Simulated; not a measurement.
C₃HF₉O₃Si (`FC(F)(F)O[SiH](OC(F)(F)F)OC(F)(F)F`) from Hartree–Fock to CCSD(T)

Cartesian coordinates in Å:
```
F -0.345 -2.871 -2.066
C 0.587 -2.032 -1.635
F 1.718 -2.703 -1.492
F 0.773 -1.102 -2.586
O 0.221 -1.477 -0.471
Si -0.142 0.086 -0.139
O 1.290 0.883 -0.120
C 1.525 2.198 -0.012
F 0.396 2.881 0.231
F 2.051 2.672 -1.133
F 2.370 2.436 0.979
O -0.680 0.100 1.409
C -1.854 -0.322 1.901
F -1.660 -1.189 2.881
F -2.553 0.699 2.378
F -2.596 -0.921 0.956
H -1.101 0.661 -1.081
```

The species carries charge 0 and has multiplicity 1. The geometry is a stationary point of PBE0-D4/def2-TZVP. It is one conformer, not always the lowest. Frozen core, restricted reference. CBS rows extrapolate triple and quadruple zeta; past MP2 they add the triple-zeta difference.

```
     basis      HF (Eh)  MP2 corr.  CCSD corr.       (T)  CCSD(T) total
  def2-SVP  -1521.79178          ?    -2.67801  -0.05572              ?
def2-TZVPP  -1523.44399   -3.47258    -3.48322         ?              ?
def2-QZVPP            ?   -3.78737           –         –              –
 CBS(def2)            ?   -4.02054    -4.03118     as TZ              ?
```

Fill in the withheld values. (Estimate.)

The calculation gave: def2-SVP MP2 corr.: -2.64025; def2-SVP CCSD(T) total: -1524.52551; def2-TZVPP (T): -0.11576; def2-TZVPP CCSD(T) total: -1527.04297; def2-QZVPP HF (Eh): -1523.50762; CBS(def2) HF (Eh): -1523.51638; CBS(def2) CCSD(T) total: -1527.66332.

Wall times of runs on this molecule (17 atoms): PBE0-D4/def2-TZVPP single point, 2.1 s; PBE0-D4/def2-QZVPP single point, 3.5 s; CCSD(T)/def2-SVP single point, 6.5 s; CCSD(T)/def2-TZVPP single point, 95 s. They ran on one NVIDIA H100 GPU, with 10 threads of AMD EPYC 7R13. The hosts were shared, so the times are rough. The program was a development build.
